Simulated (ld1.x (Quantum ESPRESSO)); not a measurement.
Cm (Z = 96): PAW pseudisation with LDA (PZ), scalar-relativistic reference atom.

```
Element                 : curium
Generator               : ld1.x (Quantum ESPRESSO) 7.5
Type                    : PAW
Functional              : LDA (PZ)
Relativity              : scalar-relativistic
Frozen core             : [Rn] 5f7
Valence charge          : 3
Reference configuration : 6d1 7s1 7p0 (charge +1)
Partial waves           : 7s (bound): rcut 2.40, rcutus 3.15 bohr; 7s channel at -0.35 Ry: rcut 2.40, rcutus 3.15 bohr; 7p (bound, empty): rcut 3.50, rcutus 4.15 bohr; 7p channel at -0.1 Ry: rcut 3.50, rcutus 4.15 bohr; 6d (bound): rcut 3.10, rcutus 3.30 bohr; 6d channel at 1.4 Ry: rcut 3.10, rcutus 3.30 bohr
Local potential         : all-electron potential smoothed inside 3.05 bohr (lloc = -1)
Core correction         : a·sin(br)/r model core inside 1.85 bohr
Augmentation charge     : PSQ, radius 2.15 bohr
```

All-electron outer shells of the reference configuration (LDA (PZ), scalar-relativistic, ld1.x):

```tsv
shell	level (eV)	outermost node (bohr)	outermost maximum (bohr)
5f	-13.42	0.40	0.91
7s	-10.19	1.60	3.07
6d	-8.10	0.98	2.19
7p	-5.63	2.03	4.20
```

Results:

```
Cutoffs needed                            : 8 Ry and 10 Ry (the cutoffs (Ry, on a coarse ladder) from which the occupation-weighted sum of valence levels, in a spherical-Bessel basis at the reference potential, stays within 10 and 1 mRy of its value at 400 Ry)
Ghost test                                : no extra level below or beside the all-electron valence levels (s, p, d, f tested) (spherical-Bessel basis up to 400 Ry, 20 bohr box)
Configuration tests                       : test run stopped at test 1 of 9 (negative rho)
Lowest eigenvalue of the overlap operator : 0.44 (s channel)
Density cutoff estimated by the generator : 86 Ry
```

Generation and tests took about 2 s on one core of a shared server CPU.
